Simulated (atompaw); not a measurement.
**Logarithmic derivatives: Yb, PAW (atompaw)**

atompaw 4.2.0.5 input, output lines left out:

```
Yb 70
GGA-PBE loggrid 2001 logderivrange -5 5 251
6 6 5 4 0 0
6 0 1
6 1 1
5 2 0
0 0 0
c
c
c
c
v
v
c
c
c
v
v
c
c
v
v
3
3.00 2.15 2.85 1.95
n
n
y
2.9
n
y
1.3
n
bloechl besselshape
4 1 troulliermartins
```

The phase is arctan(r·u′/u) with u = r·R(r), unwrapped; energies in Ry, scanned from -5 to 5 Ry. A pole is an energy at which the radial function vanishes at the test radius. The pseudo phase is shifted by a multiple of π to meet the all-electron one at the reference energy, and phase errors are pseudo minus all-electron; the curves can meet again beyond the range given. Levels narrower than the energy grid can be missing from the lists of poles.

```tsv
channel	radius (bohr)	reference energy (Ry)	poles, all-electron	poles, pseudo	unbroken range about the reference energy with phases within 0.05 rad	phase error 1 Ry above the reference energy (rad)
s	3.00	-0.31	-3.42, 2.16	-3.42, 2.01	below 3.0	-0.007
p	3.00	-0.14	-1.92, 3.18	-1.92, 3.11	the whole range	-0.004
d	3.00	-0.17	0.45	0.45	the whole range	+0.000
f	3.00	-0.65	-0.64, 3.16	-0.64, 3.40	below 3.8	+0.003
```

Phases in the f channel:

| E (Ry) | all-electron | pseudo |
| --- | --- | --- |
| -5.00 | 1.431 | 1.431 |
| -4.52 | 1.424 | 1.425 |
| -4.04 | 1.417 | 1.418 |
| -3.56 | 1.408 | 1.409 |
| -3.08 | 1.398 | 1.399 |
| -2.60 | 1.386 | 1.387 |
| -2.12 | 1.371 | 1.373 |
| -1.64 | 1.351 | 1.353 |
| -1.16 | 1.322 | 1.324 |
| -0.68 | 1.063 | 1.067 |
| -0.20 | -1.883 | -1.880 |
| 0.28 | -1.978 | -1.975 |
| 0.76 | -2.178 | -2.175 |
| 1.24 | -2.822 | -2.822 |
| 1.72 | -4.038 | -4.030 |
| 2.20 | -4.466 | -4.452 |
| 2.68 | -4.623 | -4.604 |
| 3.16 | -4.712 | -4.683 |
| 3.64 | -4.781 | -4.737 |
| 4.12 | -4.855 | -4.781 |
| 4.60 | -4.963 | -4.823 |

Timing: the atompaw run behind this took 2.5 s on one thread (processor not recorded).
